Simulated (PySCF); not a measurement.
Species: (H2Al-mu-SMe)2, C2H10Al2S2.
Cartesian coordinates in Å at the PBE0-D3(BJ)/def2-SVP level; atoms count from 1:
```xyz
16
C2H10Al2S2 angstrom
Al    -0.498   -1.092    1.083
H     -0.172   -0.857    2.621
H     -1.198   -2.370    0.448
S     -1.609    0.857    0.333
C     -1.143    2.089    1.601
Al     0.184    1.026   -1.201
H      0.862    2.438   -0.932
H     -0.288    0.464   -2.611
S      1.454   -0.710   -0.206
C      1.389   -2.026   -1.471
H     -2.010    2.235    2.257
H     -0.288    1.745    2.199
H     -0.891    3.033    1.102
H      0.366   -2.178   -1.838
H      2.043   -1.734   -2.302
H      1.765   -2.952   -1.017
```

Jobs on this species (16 atoms, 80 electrons) with PySCF (density fitting). Hardware of each: Arm Neoverse V1, one thread, no GPU, on a shared host. Times come from a shared host and carry two figures at best. Peak memory is the resident size of the whole Python process, interpreter and libraries included.

| level and settings | work | basis functions | SCF cycles | wall time | peak memory |
| --- | --- | --- | --- | --- | --- |
| PBE/pcSseg-1 (pcSseg-2 on Al) | shieldings, ring-centre shieldings | 218 | ? | ? | ? |
| PBE0-D3(BJ)/def2-SVP, grid level 1 | geometry optimisation from a GFN2-xTB start shaken at random | 150 | 114 | 4.0 min | 0.63 GiB |
| PBE0/def2-SVPD | 15 singlets by full TDDFT, 4 Tamm–Dancoff triplets, polarisability, ΔSCF ions, density and orbital grids written | 222 | 12 | 4.8 min | 1.1 GiB |
| PBE0/pcSseg-1 (pcSseg-2 on Al) | shieldings, ring-centre shieldings, charges and field gradients, density and orbital grids written | 218 | 12 | 51 s | 1.4 GiB |
| delta-SCF UKS SCAN, pcX-2 on the ionised atom, pcseg-1 elsewhere, spin-free X2C | ΔSCF core ionisation, 5 holes | 192 | 69 | 64 s | 0.75 GiB |
| B3LYP/pcSseg-1 (pcSseg-2 on Al) | shieldings, ring-centre shieldings | 218 | 12 | 39 s | 1.2 GiB |

Question: Fill in the missing figures.

Answer: 
- PBE/pcSseg-1 (pcSseg-2 on Al); shieldings, ring-centre shieldings: 47 s, 1.0 GiB, 14 SCF cycles

Question: What do all jobs in the table cost together?

Answer: About 12 min; the longest takes about 40 % of that, and about 7.4 times as long as the shortest.
